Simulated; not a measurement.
Results of a calculation; reference values are marked as such.
Fractional charge and spin in the 6p shell of rutherfordium: the spin-up occupation runs from 2 to 3 and the spin-down occupation from 2 to 3; the fullest corner is Rf3+, [Hg] 5f14 7s(up 0.5, down 0.5) 6p(up 3, down 3). Code: a radial shooting solver on a logarithmic mesh with Libxc functionals. Model: scalar-relativistic Kohn-Sham, BLYP, spin-polarised, spherical densities, finite nucleus; Fermi nuclear charge, rms radius of each element as measured or else 0.836 A^(1/3) + 0.57 fm. Energy (eV) minus the two flat planes that join the four corners (they meet along the diagonal where the two added fractions sum to one electron); zero is where a piecewise linear energy would lie.

| down \ up | 2 | 2.25 | 2.5 | 2.75 | 3 |
|---|---|---|---|---|---|
| 2 | 0.000 | -1.365 | -1.815 | -1.358 | 0.000 |
| 2.25 | -1.365 | -1.765 | -1.260 | 0.145 | -1.311 |
| 2.5 | -1.815 | -1.260 | 0.193 | -1.216 | -1.742 |
| 2.75 | -1.358 | 0.145 | -1.216 | -1.696 | -1.303 |
| 3 | 0.000 | -1.311 | -1.742 | -1.303 | 0.000 |

Corners above the fullest one (they belong to Rf4+ and the next ion): (up 3, down 2) 68.054 eV, (up 2, down 3) 68.054 eV, (up 2, down 2) 151.11 eV. With half an added electron in each spin the energy lies 0.193 eV from the planes, and with half an added electron in spin up alone -1.815 eV. The planes are only a guide here: the flat-plane condition holds for ground states with one frontier orbital, while this shell lies below other occupied shells, so the corners above the fullest one are inner-hole states and not the ground states of those ions.

Cost: 15 timed runs behind this took 0.38 to 0.39 s of wall time each (median 0.38 s), on one thread (processor not recorded).
